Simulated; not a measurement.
Ge25+, 7 electrons, occupied as [He] 2s2 2p3 (the NIST ground configuration).

Calculated with a radial shooting solver on a logarithmic mesh with Libxc functionals: scalar-relativistic Kohn-Sham, exchange-only B88, spin-polarised, spherical densities, finite nucleus; open shells are filled with parallel spins first; Fermi nuclear charge, rms radius 4.0742 fm.

Energy parts (eV):
part                  energy
total             -42156.603
kinetic            43133.659
electron-nucleus  -88861.430
Hartree             4642.047
exchange           -1070.879

Orbitals (lengths in bohr, moments of r in powers of bohr; r(90%) holds 90 % of the orbital's charge):
| orbital | occ. | eigenvalue (eV) | r(90%) | <r^4> | <r^2> | <r> |
|---|---|---|---|---|---|---|
| 1s up | 1 | -12471.70 | 0.0838 | 0.00002240 | 0.002956 | 0.04689 |
| 1s down | 1 | -12450.92 | 0.0836 | 0.00002224 | 0.002946 | 0.04681 |
| 2s up | 1 | -2664.564 | 0.305 | 0.003594 | 0.04636 | 0.1989 |
| 2s down | 1 | -2628.385 | 0.307 | 0.003690 | 0.04693 | 0.2001 |
| 2p up | 3 | -2534.524 | 0.277 | 0.002425 | 0.03555 | 0.1714 |
| 2p down | 0 | -2490.622 | 0.279 | 0.002516 | 0.03615 | 0.1727 |
| 3s up | 0 | -1091.705 | 0.684 | 0.09339 | 0.2540 | 0.4728 |
| 3s down | 0 | -1082.785 | 0.688 | 0.09589 | 0.2574 | 0.4760 |
| 3p up | 0 | -1050.454 | 0.667 | 0.08344 | 0.2357 | 0.4523 |
| 3p down | 0 | -1040.246 | 0.673 | 0.08626 | 0.2398 | 0.4561 |

The highest occupied level is 2p up at -2534.5 eV. Spin moment in Bohr magnetons: 3. For comparison, the ionisation energy in NIST's Atomic Spectra Database is 2575 eV (semi-empirical). In exact Kohn-Sham theory the highest level is minus the ionisation energy, but local and semilocal functionals leave it too shallow, through self-interaction and a potential that decays too fast; potentials with the right tail come closer. The density falls to 0.001 e/bohr^3 at r = 0.67 bohr.

The run behind this took 0.07 s on one thread (processor not recorded).
